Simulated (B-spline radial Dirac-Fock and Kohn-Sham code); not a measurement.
# Photoabsorption cross section of O⁷⁺ by shell

System: oxygen as O⁷⁺, configuration 1s1.

Method: relativistic photoionisation of the one electron in the potential of the finite nucleus, all multipoles. Computed with a radial B-spline solver.

Computed thresholds (eV): K 871.4.

```csv
photon energy (eV),total (b),K (%)
1020,64390,100.0
1810,13040,100.0
4060,1215,100.0
4530,872.2,100.0
5440,498.9,100.0
6160,340.6,100.0
8800,112.5,100.0
15500,18.70,100.0
16200,16.23,100.0
16800,14.44,100.0
17900,11.78,100.0
27700,2.864,100.0
42200,0.7221,100.0
49600,0.4243,100.0
52400,0.3541,100.0
73300,0.1170,100.0
95600,0.04869,100.0
```

Q: With what power of the photon energy does the total fall between 73300 and 95600 eV?

A: As E^-3.30. The non-relativistic Born limit for an s electron far above threshold is E^-3.5; near threshold and at relativistic energies the fall is slower.

Run: 0.25 s of CPU time on 1 thread of Neoverse-N1 (shared host), peak memory 0.31 GiB.
